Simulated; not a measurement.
The praseodymium ion Pr2+, 57 electrons, occupied as [Kr] 4d10 4f5 5s2 5p4 (not the ground configuration). Method: scalar-relativistic Kohn-Sham, HCTH/407, spin-polarised, spherical densities, point nucleus; open shells are filled with parallel spins first (spin-orbit coupling, left out, can overturn this in heavy ions); computed with a radial shooting solver on a logarithmic mesh with Libxc functionals.

Normalised radial functions P(r) = r R(r), r in bohr:

```
   r/bohr * 4d up, o 4d down, + 5p down (the largest magnitude, 1.28, reaches the edge; | marks zero, & curves that meet)
   0.0044                             &
 0.005916                             &
 0.007954                             &
  0.01078                             &+
  0.01449                             &+
  0.01949                             & +
   0.0262                             |& +
  0.03522                             | &+
  0.04774                             |  &+
  0.06418                             |   + &
  0.08629                             | +       &
    0.116                            +|            &
   0.1572                        +    |              &
   0.2114                       +     |           &
   0.2842                           + | &
   0.3821                 &           |    +
   0.5178    &                        |        +
   0.6962  &                          |   +
   0.9361         &             +     |
    1.258             +     &         |
    1.706           +              &  |
    2.293                +           &|
    3.083                      +      &
    4.145                           + &
    5.618                             &
    7.553                             &
    10.15                             &
```

4d up: eigenvalue -120.02 eV, 1 radial node at r = 0.300 bohr, <r> = 0.733 bohr, 90 % of the charge inside 1.11 bohr. 4d down: eigenvalue -116.24 eV, 1 radial node at r = 0.299 bohr, <r> = 0.730 bohr, 90 % of the charge inside 1.10 bohr. 5p down: eigenvalue -30.626 eV, 3 radial nodes at r = 0.105, 0.310, 0.793 bohr, <r> = 1.85 bohr, 90 % of the charge inside 2.75 bohr.

The calculation behind this took 0.27 s on one thread (processor not recorded).
